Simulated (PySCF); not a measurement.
**Telling isomers of C₇H₇F₃ apart by NMR**

One conformer, in vacuum, averaged over atoms made equivalent by symmetry, fast rotation or ring inversion, non-relativistic. GIAO PBE0/pcSseg-1 shieldings; geometry: GFN2-xTB; PySCF 2.14.0 with density-fitted response routines.

Chemical shifts δ = σref − σ; 1H (31.72 ppm), 13C (186.93 ppm) vs TMS, all at this level. Splittings of carbon signals by F and P are missing where no couplings were computed. Where no couplings were computed, multiplicities follow the n + 1 count of equivalent neighbours, and m marks all less simple cases (inequivalent or close neighbours, rings, F or P nearby). Shifts are as computed. Against solution values, carbons near 30 ppm lie about +3 ppm off and those near 130 ppm about +5 ppm. Of 1309 compounds with measured shifts, 239 miss one by over three times the rms of a fit or turn the order of signals round; such compounds aren't used in these exercises.

(1) Tabulate the signals of `C=C(C)[C@]1(C(F)F)C=C1F`, `C=C[C@@](F)(C#CC)C(F)F`, `C[C@@]1(F)C=CC=C1C(F)F`, `C=C/C=C\C(=C)C(F)(F)F` and their relative energies.

(2) What is the quickest way to tell C[C@@]1(F)C=CC=C1C(F)F from C=C/C=C\C(=C)C(F)(F)F?

(3) What is the quickest way to tell C=C[C@@](F)(C#CC)C(F)F from C[C@@]1(F)C=CC=C1C(F)F?

(4) What is the quickest way to tell C=C(C)[C@]1(C(F)F)C=C1F from C=C[C@@](F)(C#CC)C(F)F?

Results:

(1) 
| SMILES | carbon types | δC | δH | E rel. (kcal/mol) |
| --- | --- | --- | --- | --- |
| C=C(C)[C@]1(C(F)F)C=C1F | 3×C 2×CH 1×CH2 1×CH3 | 156.3, 151.6, 120.2, 119.3, 76.6, 50.8, 26.0 | 6.49 (m, 1H), 5.58 (m, 1H), 5.49 (m, 1H), 5.00 (m, 1H), 1.74 (s, 3H) | 52.2 |
| C=C[C@@](F)(C#CC)C(F)F | 3×C 2×CH 1×CH2 1×CH3 | 139.2, 124.5, 121.4, 97.3, 93.0, 79.5, 4.6 | 6.13 (m, 1H), 6.07 (m, 1H), 6.05 (m, 1H), 5.84 (m, 1H), 2.12 (s, 3H) | 35.8 |
| C[C@@]1(F)C=CC=C1C(F)F | 2×C 4×CH 1×CH3 | 154.6, 153.2, 139.1, 137.6, 117.4, 105.3, 23.4 | 6.92 (m, 1H), 6.74 (m, 1H), 6.73 (m, 1H), 6.45 (m, 1H), 1.65 (m, 3H) | 0.0 |
| C=C/C=C\C(=C)C(F)(F)F | 2×C 3×CH 2×CH2 | 144.2, 142.2, 140.3, 133.0, 132.5, 132.2, 128.7 | 7.58 (m, 1H), 6.31 (m, 1H), 6.26 (m, 1H), 6.07 (m, 1H), 5.78 (m, 1H), 5.76 (m, 1H), 5.69 (m, 1H) | 7.1 |

Energies are electronic energies at PBE0/pcSseg-1 on these geometries, without zero-point or thermal terms, each for the one conformer computed, which needn't be the lowest.

(2) Both give the same number of carbon signals, but DEPT or the intensities differ. The first has a methyl carbon (CH3) at 23.4 ppm, the second a terminal =CH2 carbon at 132.5 ppm. Their most deshielded carbons lie at 154.6 and 144.2 ppm. In the proton spectra the most deshielded non-exchanging signals are 6.92 (m, 1H) and 7.58 (m, 1H).

(3) Both give the same number of carbon signals, but DEPT or the intensities differ. The first has a terminal =CH2 carbon at 124.5 ppm, the second a fully substituted alkene carbon (C) at 154.6 ppm. Their most deshielded carbons lie at 139.2 and 154.6 ppm. In the proton spectra the most deshielded non-exchanging signals are 6.13 (m, 1H) and 6.92 (m, 1H).

(4) Both give the same number of carbon signals, with the same numbers of each carbon type, so the positions decide. The first has a fully substituted alkene carbon (C) at 156.3 ppm, the second an alkyne carbon (C) at 97.3 ppm. Their most deshielded carbons lie at 156.3 and 139.2 ppm.

Time and hardware: 4 timed runs behind this (PBE0/pcSseg-1 NMR shielding; inputs of 17 atoms) needed 28 to 81 s of wall time each, on one thread of various Arm Neoverse processors. The hosts were shared with other jobs.
